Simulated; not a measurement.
Np XLV, configuration [Kr] 4d10 4f3. Method: non-relativistic Kohn-Sham, LDA (Slater exchange, Perdew-Wang correlation), spin-unpolarised, spherical densities, point nucleus; relativity is left out, which matters for an element this heavy; computed with a radial shooting solver on a logarithmic mesh with Libxc functionals.

Unscreened Slater integrals over Kohn-Sham orbitals (eV).

integral,value
"F0(4f,4f)",83.307
"F2(4f,4f)",44.797
"F4(4f,4f)",29.411
"F6(4f,4f)",21.578
"F0(4f,4d)",78.326
"F2(4f,4d)",38.927
"F4(4f,4d)",25.207
"G1(4f,4d)",38.653
"G3(4f,4d)",27.043
"G5(4f,4d)",19.985
"F0(4f,4p)",76.655
"F2(4f,4p)",37.994
"G2(4f,4p)",28.037
"G4(4f,4p)",21.019
"F0(4f,4s)",76.145
"G3(4f,4s)",23.276
"F0(4d,4d)",75.498
"F2(4d,4d)",38.614
"F4(4d,4d)",26.303
"F0(4d,4p)",74.016
"F2(4d,4p)",37.946
"G1(4d,4p)",46.028
"G3(4d,4p)",29.782
"F0(4d,4s)",73.526
"G2(4d,4s)",35.019
"F0(4p,4p)",72.875
"F2(4p,4p)",38.135
"F0(4p,4s)",72.423
"G1(4p,4s)",48.792
"F0(4s,4s)",72.028

Derived for the open shells (J is the average intra-shell exchange parameter used in DFT+U). 4f: F4/F2 = 0.657, F6/F2 = 0.482, J = (286 F2 + 195 F4 + 250 F6)/6435 = 3.721 eV.

Time and hardware: the run behind this took 0.07 s of wall time on one thread (processor not recorded).
